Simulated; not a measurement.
N3+, configuration [He] 2s2 (the NIST ground configuration). All-electron calculation, Dirac Kohn-Sham, LDA (Slater exchange, Perdew-Wang correlation), spin-unpolarised, spherical densities, finite nucleus; Fermi nuclear charge, rms radius 2.5582 fm. Program: a radial shooting solver on a logarithmic mesh with Libxc functionals.

Normalised radial functions P(r) = r R(r) (large component), r in bohr:

```
   r/bohr * 1s1/2, o 2s1/2 (the largest magnitude, 1.87, reaches the edge; | marks zero, & curves that meet)
  0.01073                             |o   *
  0.01442                             | o    *
  0.01939                             | o      *
  0.02628                             |  o       *
  0.03533                             |   o         *
   0.0475                             |    o           *
  0.06386                             |     o              *
  0.08654                             |     o                 *
   0.1164                             |      o                  *
   0.1564                             |     o                    *
    0.212                             |    o                   *
    0.285                             |o                   *
   0.3832                          o  |              *
   0.5152                     o       |        *
   0.6983                o            |   *
   0.9388               o             |*
    1.262                 o           *
    1.711                     o       *
      2.3                          o  *
    3.092                            o*
```

1s1/2: eigenvalue -447.54 eV, 0 radial nodes, <r> = 0.230 bohr, 90 % of the charge inside 0.413 bohr. 2s1/2: eigenvalue -67.793 eV, 1 radial node at r = 0.316 bohr, <r> = 1.11 bohr, 90 % of the charge inside 1.71 bohr.

Time and hardware: the run behind this took 0.04 s of wall time on one thread (processor not recorded).
